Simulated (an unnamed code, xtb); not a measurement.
## Relative energy of two structures of C2H2AlGa

Structure I: `[AlH2][C]#[C][Ga]`, a singlet. Structure II: a singlet given by its coordinates. Both are isolated molecules in the gas phase, relaxed with PBE0-D3(BJ)/def2-SVP.

I (Å):

```yaml
atoms:
  - { symbol: C, position_ang: [-1.1587, -1.7228, 0.5085] }
  - { symbol: C, position_ang: [-2.0630, -1.5715, 1.3419] }
  - { symbol: Al, position_ang: [0.2386, -1.9559, -0.7785] }
  - { symbol: Ga, position_ang: [-3.5399, -1.3252, 2.7029] }
  - { symbol: H, position_ang: [1.4542, -0.9389, -0.7885] }
  - { symbol: H, position_ang: [0.1480, -3.1602, -1.8049] }
```

II (Å):

```csv
atom,x (Å),y (Å),z (Å)
C,0.2825,-1.3101,-0.5223
C,-0.5921,-2.2044,-0.2637
Al,-2.0574,-2.3480,0.9981
Ga,-0.6161,-0.0764,1.0583
H,1.1341,-1.0401,-1.1412
H,-2.9945,-3.6324,1.0762
```

Close contacts (Å): C1–C2 1.28, C1–Ga4 2.20, C2–Al3 1.94, Al3–Ga4 2.69, C1–H5 1.09, Al3–H6 1.59.

Energies in hartree; the thermal terms are from PBE0-D3(BJ)/def2-SVP harmonic frequencies (ideal gas, rigid rotor, one conformer each, 298.15 K, 1 atm) and include the zero-point energy:

```
                                I            II
E, CCSD(T)/def2-TZVP  −2242.659251  −2242.643652
   zero-point energy      0.021723      0.025235
        H(298 K) − E      0.029147      0.031787
        G(298 K) − E     −0.008968     −0.004373
```

Work out ΔE, ΔE₀, ΔH and ΔG for I → II in kJ/mol (1 Eh = 2625.50 kJ/mol) and the equilibrium ratio [II]/[I].

1. ΔE = −2242.643652 − (−2242.659251) = +0.015599 Eh = +40.96 kJ/mol.
2. ΔE₀ = ΔE + ΔZPE = +0.015599 + (+0.003512) Eh = +50.18 kJ/mol.
3. ΔH = ΔE + (+0.002640) Eh = +47.89 kJ/mol.
4. ΔG = ΔE + (+0.004595) Eh = +53.02 kJ/mol, so ΔS = (ΔH − ΔG)/T = −17.2 J/(mol K).
5. kT = 0.9442 mEh, so K = [II]/[I] = exp(−ΔG/kT) = exp(−21.39) ≈ 5.1 × 10^−10.

Structure I is favoured at this temperature. An error of 4 kJ/mol in ΔG would change K by a factor of 5. Mirror images and further conformers aren't counted.

Other levels gave ΔE = +17.1 (PBE0-D3(BJ)/def2-SVP); +112.0 (HF/def2-TZVP); +37.0 (MP2/def2-TZVP) kJ/mol. The correlated steps freeze 16 core orbitals; the filled d shell of Ga is correlated, in a basis made for valence electrons. Programs: unnamed code.

The unnamed code was a development build.
